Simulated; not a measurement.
Correcting a cheap level on molecular compounds of Sc

The vertical ionisation energy (cation less neutral) in eV of 7 molecular compounds of Sc: x at MP2/def2-TZVPP, y at CCSD(T)/def2-TZVPP. Shapes, held fixed at every level: PBE0-D4/def2-TZVP. Flexible molecules stand in one conformer, not always the lowest. Programs: an electronic-structure code.

```
                                         molecule  x (eV)  y (eV)
       C2H10N3Sc (SMILES C[N](C)[Sc]([NH2])[NH2])    8.11    7.86
   C2H9FNOScSi (SMILES C[N](C)[Sc]([F])[O][SiH3])    8.68    8.43
            CH6NO2Sc (SMILES C[O][Sc]([NH2])[OH])    9.12    8.97
      ScSiNH6O2 (SMILES [NH2][Sc]([OH])[O][SiH3])    9.46    9.30
     CH6ClOScSi (SMILES [CH3][Sc]([Cl])[O][SiH3])    9.64       ?
ScSi2NH8O2 (SMILES [NH2][Sc]([O][SiH3])[O][SiH3])    9.66    9.51
     CH6ClO2ScSi (SMILES C[O][Sc]([Cl])[O][SiH3])   11.14   10.64
```

**Question.** Fit y = c + s·x to the known rows and predict y for CH6ClOScSi.

**Answer.** 
1. Means of the 6 rows: x = 9.3617, y = 9.118.
2. Σ(Δx)² = 5.3509, Σ(Δx·Δy) = 4.9208, so the slope is 4.9208/5.3509 = 0.91962.
3. Intercept: 9.118 − (0.91962) × 9.3617 = 0.509. The largest residual of the fit is 0.12.
4. CH6ClOScSi: 0.509 + 0.91962 × 9.64 = 9.37 eV.

CCSD(T)/def2-TZVPP gives 9.56 eV, so the prediction is off by -0.19 eV, more than the largest residual. Uncorrected, MP2/def2-TZVPP misses CH6ClOScSi by +0.08 eV, and the other rows by 0.24 on average. The line makes this one worse. Left out in turn, the other rows are missed by 0.18 eV on average. Cations run unrestricted. Outer-core shells of Sc are correlated, in sets that cover them unevenly.

Time and hardware: 7 timed runs behind this (CCSD(T)/def2-TZVPP single point; inputs of 11 to 16 atoms) took 6.5 to 25 s of wall time each (median 15 s), on one NVIDIA H100 GPU, with 2 threads of AMD EPYC 7R13. Launch command of the longest: `dft run in.yaml --threads 2 --pin off --events-out ev --progress --plain --max-ram 22528MiB --backend cuda --devices 0, --max-vram 18GiB`. The hosts and some GPUs were shared with other jobs. The program was a development build.
